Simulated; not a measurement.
Consider the substitution at a C–C bond: `CCCC1CCCCC1` + `O[AsH2]` → `CO[AsH2]` + `CCC1CCCCC1`.

Computed with an electronic-structure code on PBE0-D4/def2-TZVP structures; ΔE is electronic, products minus reactants. CCSD(T)/CBS is the MP2 limit (def2-TZVPP, def2-QZVPP) plus CCSD(T) − MP2 in def2-TZVPP, frozen cores. For As outer-core shells are correlated without core-valence functions, which leaves a few kJ/mol of doubt a bond. Scalar relativity is left out up to krypton. One conformer a species, not always the lowest.

```json
{"species": "`CCCC1CCCCC1`", "CCSD(T)/CBS(def2) energy (Eh)": "-353.34539"}
{"species": "`O[AsH2]`", "CCSD(T)/CBS(def2) energy (Eh)": "-2311.97217"}
{"species": "`CO[AsH2]`", "CCSD(T)/CBS(def2) energy (Eh)": "-2351.21577"}
{"species": "`CCC1CCCCC1`", "CCSD(T)/CBS(def2) energy (Eh)": "-314.08681"}
```

(1) Work out ΔE.

Largest T1 diagnostic among the species: 0.012.

## Answers

(1) ΔE = (-2351.21577) + (-314.08681) − (-353.34539) − (-2311.97217) = 0.01498 Eh = +39.3 kJ/mol.

The D4 term adds +3.8 kJ/mol with B3LYP and +2.6 kJ/mol with PBE0; it sums over pairs of atoms, weighted by their polarisabilities, and B3LYP, whose exchange is more repulsive, gets the larger term. In def2-TZVPP, CCSD(T) changes the Hartree–Fock value by +12.4 kJ/mol (the triples alone add +0.5 kJ/mol) and MP2 changes it by +16.6 kJ/mol.

B3LYP here is the variant with VWN-RPA as its local correlation; programs differ in this.

Wall-clock times of runs on species here (5 to 27 atoms): PBE0-D4/def2-TZVPP single point (4 runs), 1.1 to 17 s each on 2 to 5 threads, plus one NVIDIA H100 GPU for 2 of the runs; PBE0-D4/def2-TZVP vibrational analysis (2 runs), 28 to 78 s each on 2 threads. They ran on AMD EPYC 7R13 or Arm Neoverse V1 (where recorded). Some hosts and some GPUs were shared with other jobs. The program was a development build.
